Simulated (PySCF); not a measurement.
In(H)(Cl)2(MeCN) (C2H4Cl2InN), SMILES CC#N.[Cl][InH][Cl] (of its parts, which are bonded in the computed structure), neutral, multiplicity 1.

Geometry optimised at PBE0-D3(BJ)/def2-SVP. The structure was generated by enumeration; whether it is a known compound was not checked. The def2 effective core potentials stand for the cores of In; spin–orbit coupling is left out.

Level of theory: IEF-PCM-ωB97X/def2-SVP run with PySCF.

The values are the electrostatic part of the solvation free energy, E(continuum) − E(gas) at the gas-phase geometry, in a cavity of scaled van der Waals radii (PySCF's table); cavitation and dispersion terms are not included. A continuum can't describe solvent molecules that bind to the metal. In vacuum the orbital gap is 11.43 eV. The dipole moment in vacuum is 8.36 D.

Problem. Estimate the values in water (ε = 78.36), dimethylsulfoxide (ε = 46.83), acetonitrile (ε = 35.69). (Estimate from the structure and the level; the computed values follow.)

Solution. 
```tsv
solvent	ε	ΔG(elec) (kcal/mol)	dipole (D)	gap (eV)
water	78.36	-13.5	9.62	11.97
dimethylsulfoxide	46.83	-13.4	9.60	11.97
acetonitrile	35.69	-13.2	9.59	11.97
```
